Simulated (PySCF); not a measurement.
# Trend along group 14: MAt molecules

PBE with double-zeta basis sets in PySCF, for the lowest determinant that a PBE0 search found; no spin–orbit coupling. De refers to high-spin ground-configuration atoms. A positive dipole means M(−)At(+).

```tsv
M	basis	state (unpaired electrons)	Re (Å)	ωe (cm⁻¹)	De (eV)	μ (D)
C	def2-SVP	doublet (π ↑)	2.167	572	3.14	2.15
Si	cc-pV(D+d)Z/cc-pVDZ-PP	doublet (π ↑)	2.572	322	3.20	-0.17
Ge	def2-SVP	doublet (π ↑)	2.646	210	3.12	-0.73
Pb	def2-SVP	doublet (π ↑)	2.925	136	2.94	-2.57
```

Q: The row for M = Sn is missing. Estimate Re, ωe and De as the mean of the rows for Ge and Pb, and compare with the calculation.

A: The means are 2.785 Å, 173 cm⁻¹ and 3.03 eV. PBE in def2-SVP gives SnAt as a doublet (π ↑) with Re = 2.843 Å, ωe = 165 cm⁻¹, De = 2.99 eV, so the estimate is off by -5.8 pm, +5 % and +0.04 eV.

The rows differ in basis set, which adds steps of its own.

These are scalar-relativistic numbers at best; spin–orbit coupling would shift them, the dissociation energy most. States were picked by a PBE0 search and need not be the measured ground states.
